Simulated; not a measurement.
One change: `BC[SiH2]CC` becomes `CC[SiH2]N`.

PBE0-D4/def2-TZVP geometries, multiplicity 1. Each molecule was computed in one conformer, which needn't be the lowest.

```
                                          property  `BC[SiH2]CC`
                 HOMO energy (PBE/def2-TZVPP) / eV         -7.18
                 LUMO energy (PBE/def2-TZVPP) / eV         -2.20
               HOMO energy (B3LYP/def2-TZVPP) / eV         -8.25
              HOMO–LUMO gap (PBE0/def2-TZVPP) / eV          7.21
                LUMO energy (PBE0/def2-TZVPP) / eV         -1.23
size of the dipole moment (ωB97M-V/def2-TZVPP) / D          0.92
```

(1) Give the same properties after the change, and the shifts. (Best estimate.)

Results:

(1) The calculation gave: 
| property | `CC[SiH2]N` | shift |
| --- | --- | --- |
| HOMO energy (PBE/def2-TZVPP) / eV | -5.81 | 1.37 |
| LUMO energy (PBE/def2-TZVPP) / eV | -0.17 | 2.03 |
| HOMO energy (B3LYP/def2-TZVPP) / eV | -6.99 | 1.26 |
| HOMO–LUMO gap (PBE0/def2-TZVPP) / eV | 7.87 | 0.66 |
| LUMO energy (PBE0/def2-TZVPP) / eV | 0.66 | 1.89 |
| size of the dipole moment (ωB97M-V/def2-TZVPP) / D | 1.04 | 0.12 |

With PBE0 the HOMO rises by 1.23 eV and the LUMO rises by 1.89 eV, so the gap widens by about 0.66 eV. PBE moves the HOMO by 1.37 eV and ωB97M-V by 1.12 eV. Dipoles are sizes alone; their direction can turn.

B3LYP here is the variant with VWN-RPA as its local correlation; programs differ in this.

Positive LUMOs are unbound, so they and the gaps depend on the basis.

Wall-clock times of runs on species here (13 to 16 atoms): PBE0-D4/def2-TZVPP single point (2 runs), 2.7 to 4.9 s each; B97M-V/def2-TZVPP single point, 8.5 s; wB97M-V/def2-TZVPP single point (2 runs), 11 to 19 s each; PBE0-D4/def2-TZVP relaxation (2 runs), 25 to 67 s each; PBE0-D4/def2-TZVP vibrational analysis, 2.2 min. They ran on 4 threads of Arm Neoverse V1. The hosts were shared, so the times are rough. The program was a development build.
